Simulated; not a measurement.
Species: Cl II. Configuration: [Ne] 3s2 3p2 3d2 (not the ground configuration).

All-electron calculation, scalar-relativistic Kohn-Sham, PBEsol, spin-polarised, spherical densities, finite nucleus; open shells are filled with parallel spins first; Fermi nuclear charge, rms radius 3.3654 fm. Program: a radial shooting solver on a logarithmic mesh with Libxc functionals.

Energy parts (hartree):
total: -459.15941
kinetic: 461.20770
electron-nucleus: -1085.86376
Hartree: 192.33999
exchange-correlation: -26.84335

Orbitals (lengths in bohr, moments of r in powers of bohr):
| orbital | occ. | eigenvalue (hartree) | <r^4> | <r^2> | <r> |
|---|---|---|---|---|---|
| 1s up | 1 | -101.7573 | 0.0003213 | 0.01116 | 0.09106 |
| 1s down | 1 | -101.7432 | 0.0003212 | 0.01115 | 0.09105 |
| 2s up | 1 | -9.99908 | 0.09918 | 0.2345 | 0.4442 |
| 2s down | 1 | -9.97747 | 0.09810 | 0.2336 | 0.4435 |
| 2p up | 3 | -7.77658 | 0.09033 | 0.2056 | 0.4062 |
| 2p down | 3 | -7.75092 | 0.08898 | 0.2046 | 0.4055 |
| 3s up | 1 | -1.38435 | 9.496 | 2.426 | 1.452 |
| 3s down | 1 | -1.23413 | 9.841 | 2.449 | 1.456 |
| 3p up | 2 | -0.90403 | 16.43 | 3.089 | 1.624 |
| 3p down | 0 | -0.75734 | 18.17 | 3.202 | 1.647 |
| 3d up | 2 | -0.27151 | 114.3 | 7.253 | 2.409 |
| 4s up | 0 | -0.26742 | 565.9 | 19.24 | 4.116 |
| 4p up | 0 | -0.17713 | 1334 | 29.40 | 5.080 |

The highest occupied level is 3d up at -7.388 eV. The configuration is held as typed, so some empty levels lie below it. Spin moment in Bohr magnetons: 4.

Cost: the calculation behind this took 0.13 s of wall time on one thread (processor not recorded).
